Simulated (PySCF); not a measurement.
**Polarisability and C₆ of Db⁶¹⁺ (dubnium, charge +61)**

[Kr] 4d8, high-spin 3F determinant. Computed with PySCF 2.14 in an even-tempered Gaussian basis (18 s from 9.8 bohr⁻², ratio 2.5; 14 p from 13 bohr⁻², ratio 2.5; 8 d from 13 bohr⁻², ratio 2.5; 4 f from 58 bohr⁻², ratio 2.7; 3 g from 87 bohr⁻², ratio 2.7), with the spin-free X2C one-electron Hamiltonian (Gaussian nucleus). Coupled (time-dependent) response in atomic units; α is the mean over directions.

```csv
method,mean α (bohr³),C₆ (like pair),S(−4)
PBE0,0.004372,0.0005906,5.312e-06
```

S(−4) is the Cauchy moment in α(ω) = α(0) + S(−4) ω² + …

Spin-orbit coupling is absent.

α(iu) at PBE0:

| u (hartree) | α(iu) (bohr³) |
| --- | --- |
| 0 | 0.004372 |
| 4.00 | 0.004290 |
| 8.00 | 0.004071 |
| 16.0 | 0.003458 |
| 24.0 | 0.002875 |
| 32.0 | 0.002413 |
| 40.0 | 0.002058 |
| 60.0 | 0.001482 |
| 80.0 | 0.001146 |
| 120 | 0.0007771 |
| 200 | 0.0004528 |

A single London oscillator, α(iu) = α/(1 + u²/ω²), gives C₆ = (3/4) ω α². Matching the computed C₆ needs ω = 4 × 0.0005906 / (3 × 0.004372²) = 41.2 hartree.

For an ion, C₆ is the dispersion term alone; charge-induced terms of lower order in 1/R come first.

Spin-orbit coupling is strong in this species (close to jj coupling), so the high-spin LS determinant is a model state, not a physical level.
